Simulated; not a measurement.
The structure below was handed to an optimiser as a first guess. F2H4OSi2 (intended: SMILES F[SiH2]O[SiH2]F), positions of Si2 and F5 exchanged.

```xyz
9

F      2.8842    -0.5538     0.1432
Si    -1.8261    -0.2768     1.2425
O      0.2210    -0.9460    -0.5367
Si    -1.3281    -0.2144    -0.3687
F      1.3343     0.1004     0.2554
H      0.9813     0.2379     1.6778
H      1.3327     1.4247    -0.3872
H     -1.3037     1.1824    -0.8344
H     -2.2956    -0.9545    -1.1919
```
Charge 0, spin multiplicity 1.

Task: Where does a relaxation with PBE/def2-TZVP, restricted take it?

Result: After 101 energy evaluations the energy has fallen by 508.2 kcal/mol and it ends as a complex of FH3OSi2 + FH (closest contact F5···H7 1.8 Å), SMILES F.F[Si@@H]1O[SiH2]1. Against the start: Newly counted as bonds: F1–H7 (2.57 → 0.94 Å), Si2–O3 (2.79 → 1.68 Å), Si2–F5 (3.33 → 1.63 Å), Si2–H6 (2.89 → 1.49 Å). The end point (C1): very flat minimum (lowest mode 13 cm⁻¹; its symmetry is not resolved).

Final geometry:
```xyz
9

F      2.9833     1.3856     1.3032
Si     0.0915    -0.5676     0.2657
O     -0.9378    -1.3218    -0.8339
Si    -1.7874     0.1749    -0.6052
F      1.5498    -0.2119    -0.3778
H      0.3988    -1.3490     1.4920
H      2.6862     0.8525     0.5880
H     -1.8415     1.0257    -1.8294
H     -3.1430     0.0116    -0.0026
```

Another start of this set ends 76.1 kcal/mol lower at this level (the intended structure, SMILES F[SiH2]O[SiH2]F; C1). Distances between the pieces and their soft modes are only loosely converged. Bonds are judged by distance (1.2 times the sum of covalent radii, 1.32 for bridging hydrogen, 1.5 where pieces are held stiffly; atoms across a flat four-ring of two O, N, S or halogen bridges, and doubly bridged s-block atoms, are not joined).
